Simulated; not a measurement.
Polarisability of the fermium ion Fm+, [Rn] 5f12 7s1, at imaginary frequency. All-electron calculation, scalar-relativistic Kohn-Sham, LDA (Slater exchange, Perdew-Wang correlation), spin-unpolarised, spherical densities, finite nucleus; Fermi nuclear charge, rms radius 5.89 fm (estimated from 0.836 A^(1/3) + 0.57 fm). Program: a radial shooting solver on a logarithmic mesh with Libxc functionals. Response by self-consistent Sternheimer equations with the Hartree and adiabatic LDA kernel, the relativistic mass of each level held fixed and spin-orbit coupling left out.

w (hartree)  alpha1(iw) (bohr^3)
0.00266                    44.97
0.0143                     44.74
0.0360                     43.53
0.0697                     40.08
0.118                      33.72
0.186                      25.68
0.280                      18.31
0.413                      12.86
0.605                      9.141
0.892                      6.493
1.35                       4.406
2.12                       2.701
3.59                       1.399
6.94                      0.5418
17.5                      0.1210

Static values: alpha1 = 44.98 bohr^3 (6.665 angstrom^3; uncoupled 75.98). C6 = 385.2, triple-dipole C9 = 11330 atomic units. One-pole (London) frequency 4 C6 / (3 alpha1^2) = 0.254 hartree, against 0.362 for minus the highest occupied eigenvalue.

Time and hardware: the run behind this took 0.93 s (wall time) on one thread (processor not recorded).
